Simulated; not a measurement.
Species: As II. Configuration: [Ar] 3d(3/2: 4, 5/2: 5) 4s2 4p(1/2: 2, 3/2: 1) (not the ground configuration). Method: Dirac Kohn-Sham, PBE, spin-unpolarised, spherical densities, finite nucleus; Fermi nuclear charge, rms radius 4.0968 fm; computed with a radial shooting solver on a logarithmic mesh with Libxc functionals.

Spin-orbit splittings of the eigenvalues, e(l+1/2) - e(l-1/2), with zeta = 2 splitting/(2l+1) and mean radii in bohr:

2p: occ. 6; splitting (eV) 36.55; zeta (eV) 24.37; <r> j=l-1/2 0.1747; <r> j=l+1/2 0.1784
3p: occ. 6; splitting (eV) 5.141; zeta (eV) 3.427; <r> j=l-1/2 0.6030; <r> j=l+1/2 0.6132
3d: occ. 9; splitting (eV) 0.7739; zeta (eV) 0.3096; <r> j=l-1/2 0.6487; <r> j=l+1/2 0.6528
4p: occ. 3; splitting (eV) 0.4032; zeta (eV) 0.2688; <r> j=l-1/2 2.137; <r> j=l+1/2 2.172

Time and hardware: the calculation behind this took 0.21 s on one thread (processor not recorded).
